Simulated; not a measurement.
Computed with an electronic-structure code on PBE0-D4/def2-TZVP structures; ΔE is electronic, products minus reactants. CCSD(T)/CBS adds triple-zeta CCSD(T) − MP2 to the extrapolated MP2 energy (def2 sets, frozen cores). DFT in def2-TZVPP. Scalar relativity is left out up to krypton. Each species was taken in one conformer, which may not be the lowest.

`B[N](C)[ZnH]` + `CCC=O` → `CC[C](=O)[ZnH]` + `BNC`  (formal exchange of groups at a Zn–N bond)

```tsv
level	ΔE (kJ/mol)
B2PLYP	41.3
PBE	29.9
HF/def2-TZVPP	46.6
SCS-MP2/def2-TZVPP	51.3
CCSD/def2-TZVPP	47.6
MP2/def2-QZVPP	50.4
MP2/CBS(def2)	48.5
CCSD/CBS(def2)	44.0
```

(1) What does CCSD(T)/CBS give? (An estimate is asked.)

Largest T1 diagnostic among the species: 0.016.

## Answers

(1) The program gave: +43.2 kJ/mol. The listed levels differ from it by -1.9, -13.3, 3.4, 8.1, 4.4, 7.2, 5.3, 0.8 kJ/mol.

From PBE to PBE0 (25 % exact exchange), in def2-TZVPP and without D4, ΔE moves by +6.4 kJ/mol.

CCSD(T)/CBS has its own doubt, a few kJ/mol, so smaller differences from it don't rank the levels.

Wall times of runs on species here: PBE0-D4/def2-TZVP vibrational analysis (2 runs), 28 to 49 s each. They ran on 4 threads of Arm Neoverse V2. Shared hosts; development build.
